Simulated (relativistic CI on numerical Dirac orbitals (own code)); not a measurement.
**Inner-shell lines of Rn LXV**

Computed by Dirac-Coulomb-Breit CI, separate exchange-only KLI orbitals for each configuration, a model potential for QED, unscaled Slater integrals (own radial code, finite nucleus).

Configuration list (outside the closed core 1s2 2s2 3s2 3p6): 2p6.3d4, 2p5.3d5, 2p5.3d4.4s. Levels of other configurations are missing.

The table holds the strongest lines. The upper levels have an inner-shell vacancy. Auger decay, open to those above the ionisation limit, is not computed, and radiative decays to configurations outside the model are missing too. Absolute energies can be off by a few tenths of a per cent, so close lines can change order. LS names give the leading component, which can be well under half, for lower levels too. Brackets number the levels in order of energy.

| E (eV) | Upper | Lower | A (s⁻¹) | gA (s⁻¹) |
| --- | --- | --- | --- | --- |
| 12112.6 | 2p5.3d5 3H°_6 [147] | 2p6.3d4 3H_6 [22] | 2.29e+15 | 2.97e+16 |
| 12117.9 | 2p5.3d5 3G°_5 [150] | 2p6.3d4 3G_5 [23] | 2.15e+15 | 2.36e+16 |
| 12118.6 | 2p5.3d5 1G°_4 [163] | 2p6.3d4 1G_4 [28] | 2.54e+15 | 2.28e+16 |
| 12124.5 | 2p5.3d5 3H°_5 [109] | 2p6.3d4 3H_5 [10] | 3.26e+15 | 3.59e+16 |
| 12124.8 | 2p5.3d5 3F°_4 [131] | 2p6.3d4 3F_4 [17] | 3.31e+15 | 2.98e+16 |
| 12125.1 | 2p5.3d5 1I°_6 [112] | 2p6.3d4 1I_6 [11] | 2.91e+15 | 3.78e+16 |
| 12125.7 | 2p5.3d5 3D°_2 [66] | 2p6.3d4 5D_2 [4] | 3.32e+15 | 1.66e+16 |
| 12126.9 | 2p5.3d5 3F°_3 [165] | 2p6.3d4 3F_3 [29] | 3.05e+15 | 2.13e+16 |
| 12128.1 | 2p5.3d5 3F°_3 [69] | 2p6.3d4 3F_3 [5] | 3.12e+15 | 2.18e+16 |
| 12129.3 | 2p5.3d5 3F°_3 [64] | 2p6.3d4 3F_4 [3] | 2.81e+15 | 1.97e+16 |
| 12131.1 | 2p5.3d5 1F°_3 [167] | 2p6.3d4 1G_4 [28] | 3.55e+15 | 2.49e+16 |
| 12131.8 | 2p5.3d5 1G°_4 [67] | 2p6.3d4 3F_4 [3] | 4.18e+15 | 3.76e+16 |
| 12133.2 | 2p5.3d5 3D°_2 [72] | 2p6.3d4 3F_3 [5] | 3.91e+15 | 1.95e+16 |
| 12135.8 | 2p5.3d5 1F°_3 [124] | 2p6.3d4 3G_4 [14] | 2.44e+15 | 1.71e+16 |
| 12136.1 | 2p5.3d5 3G°_4 [118] | 2p6.3d4 3H_5 [10] | 3.48e+15 | 3.13e+16 |
| 12136.2 | 2p5.3d5 1H°_5 [120] | 2p6.3d4 1I_6 [11] | 1.52e+15 | 1.67e+16 |
| 12137.2 | 2p5.3d5 3D°_3 [173] | 2p6.3d4 3F_4 [32] | 4.38e+15 | 3.07e+16 |
| 12138.2 | 2p5.3d5 3F°_2 [117] | 2p6.3d4 5D_3 [9] | 3.73e+15 | 1.87e+16 |
| 12139.1 | 2p5.3d5 3F°_4 [158] | 2p6.3d4 3G_5 [23] | 3.78e+15 | 3.40e+16 |
| 12141.3 | 2p5.3d5 3G°_5 [122] | 2p6.3d4 1I_6 [11] | 2.50e+15 | 2.75e+16 |
| 12143.5 | 2p5.3d5 3G°_5 [160] | 2p6.3d4 3H_6 [22] | 4.52e+15 | 4.97e+16 |
| 12146.7 | 2p5.3d5 3D°_3 [157] | 2p6.3d4 5D_4 [20] | 3.23e+15 | 2.26e+16 |
| 14692.9 | 2p5.3d5 3F°_4 [222] | 2p6.3d4 3F_4 [17] | 2.02e+15 | 1.82e+16 |
| 14698.6 | 2p5.3d5 3H°_6 [211] | 2p6.3d4 1I_6 [11] | 1.70e+15 | 2.21e+16 |
| 14707.9 | 2p5.3d5 3D°_3 [178] | 2p6.3d4 3F_4 [3] | 2.82e+15 | 1.97e+16 |
| 14715.4 | 2p5.3d5 3G°_5 [332] | 2p6.3d4 3H_6 [22] | 1.54e+15 | 1.69e+16 |
| 14717.3 | 2p5.3d5 3H°_6 [334] | 2p6.3d4 3G_5 [23] | 1.28e+15 | 1.66e+16 |
| 14717.7 | 2p5.3d5 3H°_6 [334] | 2p6.3d4 3H_6 [22] | 3.02e+15 | 3.92e+16 |
| 14718.5 | 2p5.3d5 3F°_4 [354] | 2p6.3d4 1G_4 [28] | 2.69e+15 | 2.42e+16 |
| 14720.9 | 2p5.3d5 3G°_5 [447] | 2p6.3d4 3F_4 [32] | 2.58e+15 | 2.84e+16 |
| 14721.2 | 2p5.3d5 1F°_3 [346] | 2p6.3d4 3D_3 [26] | 2.51e+15 | 1.75e+16 |
| 14722.1 | 2p5.3d5 3G°_5 [220] | 2p6.3d4 1I_6 [11] | 3.09e+15 | 3.40e+16 |
| 14723.9 | 2p5.3d5 3G°_5 [332] | 2p6.3d4 5D_4 [20] | 1.62e+15 | 1.78e+16 |
| 14724.8 | 2p5.3d5 1F°_3 [459] | 2p6.3d4 1D_2 [33] | 2.44e+15 | 1.71e+16 |
| 14726.9 | 2p5.3d5 3F°_4 [451] | 2p6.3d4 3F_4 [32] | 2.54e+15 | 2.28e+16 |

Time and hardware: the calculation behind this took 1.6 s of wall time on one thread (processor not recorded).
